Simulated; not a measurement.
Consider the ligand exchange at a B–C bond: `CBCCO` + `[SiH3]N[SiH3]` → `CBN([SiH3])[SiH3]` + `CCO`.

Gas-phase electronic energies from the program, PBE0-D4/def2-TZVP geometries. CCSD(T)/CBS adds triple-zeta CCSD(T) − MP2 to the extrapolated MP2 energy (def2 sets, frozen cores). This one scheme is used for every species. Each species was taken in one conformer, which may not be the lowest.

`CBCCO`:

Cartesian coordinates in Å:
```
C -1.556 1.127 0.534
B -0.014 1.233 0.341
C 0.931 0.056 -0.065
C 0.309 -1.283 -0.399
O 1.257 -2.308 -0.624
H -2.033 0.235 0.123
H -2.083 2.019 0.184
H -1.724 1.113 1.622
H 0.510 2.292 0.570
H 1.554 0.411 -0.902
H 1.654 -0.068 0.756
H -0.304 -1.635 0.434
H -0.362 -1.182 -1.265
H 1.861 -2.011 -1.309
```

`[SiH3]N[SiH3]`:

```xyz
10

Si    0.292   -0.649    1.390
N     0.581    0.243   -0.059
Si   -0.493    0.558   -1.372
H    -1.010   -1.342    1.230
H     0.231    0.223    2.596
H     1.371   -1.647    1.624
H     1.487    0.689   -0.121
H    -1.694   -0.290   -1.175
H     0.149    0.230   -2.674
H    -0.913    1.985   -1.438
```

`CBN([SiH3])[SiH3]`:

Cartesian coordinates in Å:
```
C 2.130 -0.455 -0.638
B 0.851 -0.702 0.226
N -0.371 0.019 0.165
Si -1.583 -0.529 1.309
Si -0.780 1.349 -0.892
H 2.077 0.362 -1.357
H 2.983 -0.275 0.027
H 2.382 -1.374 -1.179
H 0.887 -1.597 1.041
H -1.980 -1.932 1.032
H -2.772 0.352 1.150
H -1.084 -0.422 2.702
H 0.314 1.613 -1.855
H -1.035 2.574 -0.090
H -2.021 1.018 -1.641
```

`CCO`:

Cartesian coordinates in Å:
```
C 0.425 0.342 -0.732
C -0.603 -0.117 0.279
O -0.092 -1.071 1.187
H -0.018 1.041 -1.447
H 0.829 -0.509 -1.284
H 1.258 0.856 -0.241
H -1.436 -0.611 -0.226
H -1.019 0.748 0.815
H 0.654 -0.678 1.648
```

```json
{"species": "`CBCCO`", "CCSD/def2-SVP energy (Eh)": "-218.97714"}
{"species": "`[SiH3]N[SiH3]`", "CCSD/def2-SVP energy (Eh)": "-636.63187"}
{"species": "`CBN([SiH3])[SiH3]`", "CCSD/def2-SVP energy (Eh)": "-701.17406"}
{"species": "`CCO`", "CCSD/def2-SVP energy (Eh)": "-154.48366"}
```

(1) Work out ΔE.

Largest T1 diagnostic among the species: 0.012.

Results:

(1) ΔE = (-701.17406) + (-154.48366) − (-218.97714) − (-636.63187) = -0.04871 Eh = -127.9 kJ/mol. CCSD(T)/CBS gives -117.5 kJ/mol.

In def2-TZVPP, CCSD(T) changes the Hartree–Fock value by −10.3 kJ/mol (the triples alone add −2.8 kJ/mol) and MP2 changes it by −11.9 kJ/mol. Leaving LDA and LC-ωPBE aside and taking each functional with its dispersion term where it has one, the values, not all of them listed here, spread over 7.2 kJ/mol, from BLYP-D4 to ωB97X-V. LDA lies −6.2 kJ/mol from PBE without D4. At CCSD(T), def2-SVP lies −13.4 kJ/mol from the extrapolated value and def2-TZVPP −2.2 kJ/mol.

Wall times of runs on species here (9 to 15 atoms): BLYP-D4/def2-TZVPP single point (4 runs), 1.6 to 7 s each on 2 to 4 threads, plus one NVIDIA H100 GPU for one of the runs; LC-wPBE/def2-TZVPP single point (3 runs), 2.8 to 4.8 s each on 2 to 4 threads, plus one NVIDIA H100 GPU for one of the runs; CCSD(T)/def2-TZVPP single point (4 runs), 13 s to 2.4 min each on 2 to 4 threads, plus one NVIDIA H100 GPU for 2 of the runs; PBE0-D4/def2-TZVP vibrational analysis (4 runs), 63 s to 3.5 min each on 2 to 4 threads, plus one NVIDIA H100 GPU for one of the runs. They ran on AMD EPYC 7R13 or virtual AMD Turin (where recorded). Some hosts and some GPUs were shared, so the times are rough. The program was a development build.
